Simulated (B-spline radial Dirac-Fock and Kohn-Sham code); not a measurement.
**Binding energies of U³⁸⁺**

System: uranium as U³⁸⁺ in the configuration [Kr] 4d10 4f8; nuclear rms radius 5.8571 fm (A = 238).

Input file task.json (cfg lists n, l and occupation; rrms is the nuclear radius in fm):

```json
{"items": [{
  "Z": 92,
  "q": 38,
  "cfg": [[1, 0, 2], [2, 0, 2], [2, 1, 6], [3, 0, 2], [3, 1, 6], [3, 2, 10], [4, 0, 2], [4, 1, 6], [4, 2, 10], [4, 3, 8]],
  "A": 238,
  "rrms": 5.8571,
  "do": ["binding"]
}]}
```

Run with: `python xray_run.py task.json out`

Level of theory: multi-electron Dirac-Fock with separately optimised hole states, Breit and Lamb-shift corrections added in first order; a radial B-spline solver. Correlation energy is missing from these numbers. Energies are counted from the vacuum level.

All terms are in eV, carry their sign (relaxation lowers the binding energy) and add up to the binding energy; ⟨r⟩ is the mean radius of the orbital in the initial state.

| subshell | −ε (Koopmans) | relaxation | Breit | self-energy | vacuum polarisation | binding energy | ⟨r⟩ (bohr) |
| --- | --- | --- | --- | --- | --- | --- | --- |
| 1s | 117871.4 | -81.50 | -479.72 | -341.37 | 85.17 | 117054.0 | 0.014 |
| 2s | 23355.1 | -40.49 | -60.19 | -55.85 | 13.42 | 23212.0 | 0.057 |
| 2p1/2 | 22547.7 | -46.12 | -99.24 | -4.93 | 1.58 | 22398.9 | 0.046 |
| 2p3/2 | 18714.1 | -40.25 | -53.41 | -5.18 | -0.39 | 18614.9 | 0.056 |
| 3s | 7013.6 | -15.96 | -12.52 | -13.26 | 3.17 | 6975.0 | 0.147 |
| 3p1/2 | 6648.8 | -17.32 | -20.69 | -1.55 | 0.42 | 6609.7 | 0.138 |
| 3p3/2 | 5749.6 | -14.68 | -10.64 | -1.43 | -0.11 | 5722.8 | 0.156 |
| 3d3/2 | 5177.4 | -17.74 | -9.37 | 0.77 | -0.13 | 5151.0 | 0.134 |
| 3d5/2 | 4996.2 | -16.82 | -6.38 | 0.31 | -0.12 | ? | 0.140 |
| 4s | 2769.5 | -3.21 | -3.53 | -3.82 | 0.92 | 2759.8 | 0.311 |
| 4p1/2 | 2603.1 | -3.39 | -5.66 | -0.43 | 0.12 | 2593.8 | 0.308 |
| 4p3/2 | 2346.2 | -2.62 | -2.78 | -0.41 | -0.03 | 2340.4 | 0.338 |
| 4d3/2 | 2080.3 | -2.92 | -2.24 | 0.20 | -0.03 | 2075.3 | 0.330 |
| 4d5/2 | 2030.8 | -2.67 | -1.44 | 0.07 | -0.03 | 2026.7 | 0.339 |
| 4f | 1696.9 | -3.25 | -0.39 | 0.15 | -0.02 | 1693.4 | 0.320 |

Q: Which binding energy belongs in the row of 3d5/2?

A: 4973.2 eV, the sum of the terms in that row (to rounding).

For the deepest level, K (1s), the Breit terms make up -0.410 % of the binding energy, QED -0.219 % and orbital relaxation -0.070 %.

Spin-orbit splittings: 2p 3784.1 eV, 3p 886.9 eV, 3d 177.8 eV, 4p 253.4 eV, 4d 48.59 eV.

Going to the tabulated ground configuration of the next ion removes an electron from N6,7 (4f), computed at 1693.4 eV. NIST lists 1670 ± 80 eV as the ionisation energy of this species (theoretical), -23.43 eV from the computed value, within the stated uncertainty.
